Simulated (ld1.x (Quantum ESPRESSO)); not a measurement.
## Pseudopotential generation for U: RRKJ, PBEsol, scalar-relativistic.

```json
{
  "Element": "U (Z = 92)",
  "Generator": "ld1.x (Quantum ESPRESSO) 7.5",
  "Type": "norm-conserving RRKJ (Kleinman–Bylander form)",
  "Functional": "PBEsol",
  "Relativity": "scalar-relativistic",
  "Frozen core": "[Rn]",
  "Valence charge": "6",
  "Reference configuration": "5f3 6d1 7s0 7p0 (charge +2)",
  "Partial waves": "7s (bound, empty): rc 2.45 bohr; 7p (bound, empty): rc 4.20 bohr; 6d (bound): rc 2.20 bohr; 5f (bound): rc 1.35 bohr",
  "Local potential": "all-electron potential smoothed inside 3.90 bohr (lloc = -1)",
  "Core correction": "a·sin(br)/r model core, default radius (core density twice the valence density)"
}
```

(1) Does the generator finish with these settings?

Results:

(1) No. ld1.x (Quantum ESPRESSO) 7.5 stopped with "compute_chi: n is too large": the Bessel-function wave could not be built (negative determinant in compute_phi), and the routine for χ then failed on it.

Cost: the calculation behind this lasted 0.18 s of wall time on one thread (processor not recorded).
